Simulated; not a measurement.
Tuning the range parameter of LC-ωPBE so that −HOMO meets the ionisation energy; basis def2-SVP. System: Cu(hfac)(PH3) (C5H4CuF6O2P). The state is a singlet with charge 0. Geometry: PBE-D4/def2-SVP. The ionised state is a doublet.

Geometry of the singlet:

```tsv
atom	x (Å)	y (Å)	z (Å)
Cu1	-0.1624	0.9901	1.4535
O2	0.2990	1.4400	-0.4120
C3	0.3672	0.5559	-1.3198
C4	0.7341	1.1304	-2.7070
F5	1.8902	1.8214	-2.6346
F6	-0.2323	1.9768	-3.1245
F7	0.8813	0.1732	-3.6508
C8	0.1440	-0.8326	-1.2110
C9	-0.2287	-1.4651	-0.0064
C10	-0.4875	-2.9886	-0.0321
F11	0.2397	-3.6030	0.9226
F12	-0.1765	-3.5547	-1.2205
F13	-1.7930	-3.2360	0.2137
O14	-0.4030	-0.9439	1.1374
H15	0.2554	-1.4490	-2.1093
P16	-0.3127	2.1909	3.2249
H17	-0.8008	3.5383	3.1698
H18	0.8865	2.4756	3.9549
H19	-1.1006	1.7802	4.3512
```

```csv
ω (1/bohr),HOMO (eV),LUMO (eV),vertical IE (eV),HOMO + IE (eV)
0.1,-6.68,-1.43,8.17,1.49
0.15,-7.30,-0.93,8.28,0.98
0.2,-7.84,-0.55,8.43,0.59
```

Estimate the row for 0.3 bohr⁻¹.


```json
{"ω (1/bohr)": "0.3", "HOMO (eV)": "-8.74", "LUMO (eV)": "-0.11", "vertical IE (eV)": "8.75", "HOMO + IE (eV)": "0.01"}
```

Where does the tuning condition hold?

Not within the range that was run.

Timing: 8 timed runs behind this (inputs of 19 atoms) took 7.5 to 13 s of wall time each (median 9 s), on one NVIDIA H100 GPU, with 2 threads of AMD EPYC 7R13. The hosts and some GPUs were shared, so the times are rough. The program was a development build.
